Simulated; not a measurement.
Values are calculated unless marked as measured or tabulated.
1s eigenvalue (eV) across the periodic table, ions of charge +4 in their NIST ground configurations, period by period with the f blocks last; some elements are not shown. Code: a radial shooting solver on a logarithmic mesh with Libxc functionals. Model: Dirac Kohn-Sham, PBE, spin-unpolarised, spherical densities, finite nucleus; open shells fill j = l - 1/2 first; Fermi nuclear charge, rms radius of each element as measured or else 0.836 A^(1/3) + 0.57 fm.

C -357.73  N -479.89  O -620.46  F -777.12  Ne -952.33
Mg -1359.0  Al -1590.5  Si -1840.9  P -2142.6  S -2467.8  Cl -2817.5  Ar -3190.8
K -3587.9  Ca -4008.7  Sc -4453.5  Ti -4922.1  V -5419.4  Cr -5941.0  Mn -6487.2  Fe -7058.0  Co -7653.6  Ni -8274.2  Cu -8919.8  Zn -9590.5  Ga -10287  Ge -11008  As -11767  Se -12554  Br -13369  Kr -14211
Rb -15081  Sr -15980  Zr -17860  Nb -18846  Mo -19861  Tc -20905  Ru -21978  Rh -23080  Pd -24211  Ag -25372  Cd -26563  In -27785  Sn -29037  Sb -30327  Te -31649  I -33004  Xe -34392
Cs -35813  Ba -37267  Lu -63192  Hf -65220  Ta -67297  W -69415  Re -71577  Os -73781  Ir -76030  Pt -78323  Au -80662  Hg -83047  Tl -85479  Pb -87959  Bi -90493  Po -93076  At -95714  Rn -98398
Fr -101140  Ra -103940  Lr -153300  Rf -157160  Db -161110  Sg -165160  Bh -169290  Hs -173520
La -38754  Ce -40275  Pr -41824  Nd -43408  Pm -45025  Sm -46677  Eu -48365  Gd -50088  Tb -51848  Dy -53643  Ho -55477  Er -57348  Tm -59257  Yb -61205
Ac -106790  Th -109700  Pa -112670  U -115680  Np -118770  Pu -121910  Am -125120  Cm -128400  Bk -131740  Cf -135150  Es -138630  Fm -142180  Md -145810  No -149520

Cost: 101 timed runs behind this took 0.02 to 2.6 s of wall time each (median 0.12 s), on one thread (processor not recorded).
